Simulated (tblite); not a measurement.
C7H6F (doublet state).
Z-matrix (Å and degrees, GFN2-xTB geometry), rows numbered from 1:
```
F 
C   1  1.3705
C   2  1.5064  1  112.16
C   3  1.3862  2  121.06  1     0.05
C   4  1.3942  3  120.07  2   179.93
C   5  1.3616  4  117.36  3     0.08
C   6  1.3646  5  124.89  4    -0.04
C   3  1.3902  2  118.68  1  -179.98
H   2  1.0971  1  106.63  3  -121.71
H   2  1.0971  1  106.62  3   121.65
H   4  1.0797  3  120.17  2    -0.01
H   5  1.0790  4  120.24  3  -179.97
H   7  1.0791  6  122.19  5  -179.95
H   8  1.0811  3  120.15  2     0.06
```

Method: GFN2-xTB as coded in tblite; computed harmonic values from a numerical Hessian at the method's own geometry, unscaled. Against measured fundamentals such values can be off by several per cent, at times by over 20. One conformer, not necessarily the lowest. Open shells enter through the occupations alone, without spin polarisation, and single modes of such species can be off by tens of per cent.

Task: How many normal modes are there?

Result: 14 atoms, non-linear: 3N − 6 = 36.

Task: What is the point group of the computed structure, and how do the modes divide by symmetry?

Result: Cs. The vibrations span 24 a′ + 12 a″.

Task: How many distinct wavenumbers does the calculation give?

Result: 36: Cs has no degenerate species.

Task: How many fundamentals are allowed in the infrared by symmetry?

Result: 36 of 36: in Cs every mode is allowed. All fundamentals are allowed in the Raman spectrum.

Task: Zero-point energy?

Result: Half the sum of the wavenumbers, 22817 cm⁻¹, or 2.829 eV from 36 modes; those above 1550 cm⁻¹ give 1.225 eV of it.

The GFN2-xTB harmonic vibrations run behind this (14 atoms in its input) took 0.39 s on one thread of Arm Neoverse V1, with a peak memory of 0.17 GiB. The host was shared, so the time is rough.
